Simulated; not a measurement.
The structure below was handed to an optimiser as a first guess. [AlH2]+, start shape: bent 90.

```xyz
3

Al     0.0000     0.0000    -0.7362
H      1.1044     0.0000     0.3681
H     -1.1044     0.0000     0.3681
```
Charge +1, spin multiplicity 1.

### Question
Where does a relaxation with frozen-core CCSD(T)/def2-TZVP, restricted as run take it?

### Answer
After 8 energy evaluations the energy has fallen by 44.6 kcal/mol and the intended bonds are there, in a shape that is linear. The end point (D∞h): minimum.

Final geometry:
```xyz
3

Al     0.0000     0.0000    -0.0001
H      1.5496     0.0000     0.0000
H     -1.5496     0.0000     0.0000
```

Bonds are judged by distance (1.2 times the sum of covalent radii, 1.32 for bridging hydrogen, 1.5 where pieces are held stiffly; atoms across a flat four-ring of two O, N, S or halogen bridges, and doubly bridged s-block atoms, are not joined).
